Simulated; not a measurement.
Results of a calculation; reference values are marked as such.
Question: Species: neutral rutherfordium. Configuration: [Rn] 5f14 6d2 7s1 6f1 (not the ground configuration). Code: a radial shooting solver on a logarithmic mesh with Libxc functionals. Model: Dirac Kohn-Sham, PBEsol, spin-unpolarised, spherical densities, finite nucleus; open shells are shared between the two j in proportion to 2j + 1; Fermi nuclear charge, rms radius 5.95 fm (estimated from 0.836 A^(1/3) + 0.57 fm). Some entries of the table are withheld. Estimate them.

| orbital | occ. | eigenvalue (eV) | <r> (bohr) | <r^2> (bohr^2) |
|---|---|---|---|---|
| 1s1/2 | 2 | -157078.3 | 0.01125 | 0.0001815 |
| 2s1/2 | 2 | -30821.24 | 0.04626 | 0.002614 |
| 2p1/2 | 2 | -29914.69 | 0.03663 | 0.001736 |
| 2p3/2 | 4 | -22726.79 | 0.04864 | 0.002888 |
| 3s1/2 | 2 | -8076.743 | 0.1214 | 0.01706 |
| 3p1/2 | 2 | -7646.089 | 0.1130 | 0.01507 |
| 3p3/2 | 4 | -5938.007 | 0.1344 | 0.02106 |
| 3d3/2 | 4 | -5261.346 | (1) | 0.01555 |
| 3d5/2 | 6 | -4943.936 | (2) | 0.01710 |
| 4s1/2 | 2 | -2203.608 | 0.2613 | 0.07731 |
| 4p1/2 | 2 | -1999.205 | 0.2576 | 0.07574 |
| 4p3/2 | 4 | -1527.354 | 0.2978 | 0.1008 |
| 4d3/2 | 4 | -1206.082 | 0.2904 | 0.09715 |
| 4d5/2 | 6 | -1124.426 | 0.3016 | 0.1046 |
| 4f5/2 | 6 | -701.0496 | 0.2827 | 0.09260 |
| 4f7/2 | 8 | -677.8451 | 0.2880 | 0.09596 |
| 5s1/2 | 2 | -525.5698 | 0.5259 | 0.3096 |
| 5p1/2 | 2 | -438.5845 | 0.5389 | 0.3265 |
| 5p3/2 | 4 | -311.8535 | 0.6223 | 0.4350 |
| 5d3/2 | 4 | -184.7877 | 0.6730 | (3) |
| 5d5/2 | 6 | -166.2812 | 0.7007 | (4) |
| 6s1/2 | 2 | -81.9071 | 1.145 | 1.465 |
| 6p1/2 | 2 | -54.8200 | 1.261 | 1.789 |
| 6p3/2 | 4 | -34.3818 | 1.538 | 2.669 |
| 5f5/2 | 6 | -24.1018 | 0.9295 | 1.041 |
| 5f7/2 | 8 | -21.1163 | 0.9599 | 1.115 |
| 7s1/2 | 1 | -10.2054 | 3.074 | 10.61 |
| 6d3/2 | 0.8 | (5) | 2.408 | 6.855 |
| 6d5/2 | 1.2 | (6) | 2.598 | 7.995 |
| 6f5/2 | 0.428571 | -0.4250 | 17.18 | 322.0 |
| 6f7/2 | 0.571429 | -0.4249 | 17.18 | 322.1 |

Answer: 
(1) 3d3/2 <r> (bohr): 0.1151
(2) 3d5/2 <r> (bohr): 0.1211
(3) 5d3/2 <r^2> (bohr^2): 0.5145
(4) 5d5/2 <r^2> (bohr^2): 0.5577
(5) 6d3/2 eigenvalue (eV): -7.5732
(6) 6d5/2 eigenvalue (eV): -6.5247

The run behind this needed 0.23 s of wall time on one thread (processor not recorded).
